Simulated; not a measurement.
Coherent X-ray form factor from a spherical all-electron density. All-electron calculation, Dirac Kohn-Sham, PBE, spin-unpolarised, spherical densities, finite nucleus; Fermi nuclear charge, rms radius of each element as measured or else 0.836 A^(1/3) + 0.57 fm. Program: a radial shooting solver on a logarithmic mesh with Libxc functionals.

sin(theta)/lambda (1/angstrom),f0 (electrons)
0.05,93.176
0.1,90.832
0.15,87.308
0.2,83.052
0.25,78.496
0.3,73.981
0.4,65.808
0.5,59.079
0.6,53.553
0.8,44.898
1,38.362
1.25,32.090
1.5,27.076
2,19.683

The species is in the configuration that NIST lists as its ground one. Which atom or ion scatters so?

Answer. The californium ion Cf4+, [Rn] 5f8. Extrapolating in s^2 from the first two rows gives f0(0) = 94.0, near the electron count 94; among species with that count, the fall with angle is slower the higher Z, and the table is that of Z = 98; from so few rows the species is fixed only to a neighbour or two.

Time and hardware: the calculation behind this took 0.27 s of wall time on one thread (processor not recorded).
